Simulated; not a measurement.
Neutral arsenic, configuration [Ar] 3d9.5 4s2 4p3 5s0.5 (fractional occupations, a model configuration).

Calculated with a radial shooting solver on a logarithmic mesh with Libxc functionals: scalar-relativistic Kohn-Sham, LDA (Slater exchange, Perdew-Wang correlation), spin-polarised, spherical densities, finite nucleus; open shells are filled with parallel spins first; Fermi nuclear charge, rms radius 4.0968 fm.

Energy parts (eV):
| part | energy |
|---|---|
| total | -61416.124 |
| kinetic | 62576.580 |
| electron-nucleus | -147898.266 |
| Hartree | 26088.110 |
| exchange-correlation | -2182.548 |

Orbitals (lengths in bohr, moments of r in powers of bohr):
orbital  occ.  eigenvalue (eV)   <1/r>     <r^2>
1s up       1        -11707.23   33.42  0.002794
1s down     1        -11707.06   33.42  0.002794
2s up       1        -1493.775   7.355   0.04865
2s down     1        -1493.218   7.356   0.04863
2p up       3        -1312.343   7.215   0.03854
2p down     3        -1311.847   7.216   0.03852
3s up       1        -197.7893   2.392    0.4111
3s down     1        -196.8834   2.391    0.4110
3p up       3        -141.6030   2.244    0.4438
3p down     3        -140.6777   2.243    0.4433
3d up       5         -48.8782   1.934    0.5578
3d down   4.5         -47.8485   1.937    0.5523
4s up       1         -18.7547  0.7136     3.937
4s down     1         -16.4451  0.7147     3.985
4p up       3          -8.5788  0.5665     6.288
4p down     0          -6.3944  0.5509     6.899
5s up     0.5          -1.5976  0.1991     46.87
5s down     0          -1.0714  0.1733     61.12

The highest occupied level is 5s up at -1.598 eV. The configuration is held as typed, so some empty levels lie below it. The spin density at the nucleus is 0.1945 e/bohr^3 (1s -0.2420, 2s -0.4948, 3s 0.2869, 4s -0.3218, 5s 0.9661). The electron density at the nucleus is 3.583e+04 e/bohr^3 (large components only). The density falls to 0.001 e/bohr^3 at r = 4.37 bohr.

Timing: the run behind this took 0.16 s of wall time on one thread (processor not recorded).
